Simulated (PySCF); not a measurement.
An unknown is described by computed data only.

Elements present: C, Cl, H, P and Si. Monoisotopic mass: 179.9747 u.

| Quantity | Value |
| --- | --- |
| Dipole | 2.23 D [PBE0/pcSseg-1] |
| NMR, other nuclei | isotropic shieldings of nuclei other than C and H, by class: 388 (1 Si), 448 (1 Si), 617 (1 P), 827 (1 Cl) ppm [GIAO PBE0/pcSseg-1] |
| 1H NMR | chemical shifts (computed TMS as zero) by class: 4.88 (1 H), 4.22 (3 H), 3.47 (1 H), 1.74 (3 H), 1.39 (2 H) ppm [GIAO PBE0/pcSseg-1] |
| 13C NMR | chemical shifts (computed TMS as zero) by class: 118.0 (1 C), 116.4 (1 C), 51.0 (1 C), 24.3 (1 C) ppm [GIAO PBE0/pcSseg-1] |
| Rotational structure | rotational constants A, B, C: 1.466, 0.435, 0.349 GHz [GFN2-xTB] |

Gas-phase values; electronic properties from PySCF, density fitting. Levels stand in brackets. Geometry: GFN2-xTB, one conformer, isolated molecule. Each NMR value is the plain mean over a class of atoms that symmetry, rotation or inversion makes alike.

Question: Which formula fits the mass and the elements?

Answer: C4H10ClPSi2 (calculated 179.9747). No other formula that holds each of these elements comes within 0.0003 u with a fitting electron parity and a possible valence count.

Question: Give a SMILES that accounts for the data.

Answer: Numbering: `[CH3:1][C@@H:2]([Cl:3])[Si@H:4]([PH2:5])[C:6]#[C:7][SiH3:8]`. 4 carbons fall into 4 classes; from least to most shielded: alkyne carbon [C6] (118.0 ppm), alkyne carbon [C7] (116.4 ppm), sp3 C–Cl carbon [C2] (51.0 ppm), methyl carbon [C1] (24.3 ppm). Hydrogen classes from least to most shielded: 1 H on an SiH silicon, Si4 (4.88 ppm), 3 H on an SiH3 silicon, Si8 (4.22 ppm), 1 H on an sp3 C–Cl carbon, C2 (3.47 ppm), 3 H on a methyl carbon, C1 (1.74 ppm), 2 H on a three-coordinate phosphorus, P5 (1.39 ppm). The other shieldings belong to: 388 ppm, SiH silicon [Si4]; 448 ppm, SiH3 silicon [Si8]; 617 ppm, three-coordinate phosphorus [P5]; 827 ppm, alkyl chlorine [Cl3]. The optimised geometry has point group C1 and is an asymmetric top. Structure: `C[C@@H](Cl)[Si@H](P)C#C[SiH3]`. Computed isomers that give other values at the same levels: `C[SiH2][C@@]1(Cl)C=C[Si@@H]1P` (13C chemical shifts (computed TMS as zero) by class: 166.6 (1 C), 150.3 (1 C), 54.6 (1 C), -7.1 (1 C) ppm); `C[SiH2][C@@]1(Cl)C=C[Si@H]1P` (13C chemical shifts (computed TMS as zero) by class: 167.4 (1 C), 145.8 (1 C), 53.4 (1 C), -4.4 (1 C) ppm); `P[Si@@H]1CC(Cl)=CC[SiH2]1` (13C chemical shifts (computed TMS as zero) by class: 143.0 (1 C), 129.3 (1 C), 25.2 (1 C), 12.6 (1 C) ppm). The assignments are read from this structure; whether some other isomer fits the data as well wasn't checked. The mirror image fits equally.

Shape of the structure used: `[CH3:1][C@@H:2]([Cl:3])[Si@H:4]([PH2:5])[C:6]#[C:7][SiH3:8]`: C1–C2–Si4–P5 174°, H–P5–Si4–C2 84°, H–P5–Si4–C2 177°.

Cost: 4 timed runs behind this (PBE0/pcSseg-1 NMR shielding; inputs of 18 atoms) needed 47 to 60 s of wall time each, on one thread of Arm Neoverse V1. The hosts were shared, so the times are rough.
